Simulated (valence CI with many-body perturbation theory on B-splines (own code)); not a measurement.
Values are calculated unless marked as measured or tabulated.
**Sensitivity of CI+MBPT for Ds⁷⁷⁺**

Method: relativistic CI+MBPT: five valence electrons over a frozen Dirac-Fock core [Ar] 3d10, radial functions for each j: 6 s, 6 p, 5 d, 3 f, 1 g, with the one-electron correlation potential Σ1 (screened to all orders), the two-electron term Σ2, the three-electron term Σ3, Breit, model QED; selected single and double excitations, second order for the rest, scaled by the run's own slope (own B-spline code, finite nucleus).

The last digits are not significant, and no measured levels were compared; by estimate large intervals hold to a few tenths of a per cent, small ones and those within an open d or f shell to about a per cent. Among the levels kept, up to 480 cm⁻¹ of a level comes from second order outside the variational space, and about a tenth of that is noise between levels of different J, which matters for small intervals.

The reference run has the lowest level (4s^2 4p1/2^2 4p3/2) J=3/2 and an ionisation energy of 6281.71 eV. Its largest variational space holds 10000 state functions.

Levels are named by their leading jj configuration (3d3/2^4 stands for four electrons in 3d with j = 3/2), which in mixed levels can hold well under half, so a name can repeat and another be missing. Letters in brackets count levels of one name in rising energy.

Changed runs:
A. Breit term on → off
B. QED terms on → off
C. shift of the energy in Σ1 (hartree) 0 → -56.033
D. start configuration 4s2 4p3 → 4s2 5p3 (bad on purpose)

Excitation energies of the reference run in cm⁻¹, and shifts in cm⁻¹:

```tsv
Level	Reference	A	B	C
(4s^2 4p1/2^2 4d3/2) J=3/2	2344740	+1449	+14900	+378
(4s^2 4p1/2^2 4d5/2) J=5/2	3709230	+21283	+12377	-26
(4s^2 4p1/2^2 4f5/2) J=5/2	6209200	+29551	+15659	+65
(4s^2 4p1/2^2 4f7/2) J=7/2	6649200	+42306	+14333	-82
(4s^2 4p1/2 4p3/2^2) J=3/2	6786360	+74055	-234	-677
(4s^2 4p1/2 4p3/2^2) J=5/2	6858320	+75899	-149	-674
(4s^2 4p1/2 4p3/2^2) J=1/2	6954550	+73118	-190	-679
(4s 4p1/2^2 4p3/2^2) J=5/2	8459130	+30131	+44300	-329
(4s 4p1/2^2 4p3/2^2) J=1/2	8675140	+28703	+43390	-332
(4s 4p1/2^2 4p3/2^2) J=3/2	8687130	+32180	+41745	-330
(4s^2 4p1/2 4p3/2 4d3/2) J=5/2 [a]	9110480	+78161	+14781	-299
(4s^2 4p1/2 4p3/2 4d3/2) J=3/2 [a]	9126010	+76440	+15187	-300
Ionisation energy (eV)	6281.71	+6.46	+1.52	-0.35
```

Run D: It gave no result: the start configuration must fill the lowest shells above the core. The program said: "5p is not the lowest shell of its kind above the core".

Cost: 4 of the runs behind this took 22 s of wall time each, on one thread of AMD EPYC 9R45 (Zen 5). The hosts were shared with other jobs.
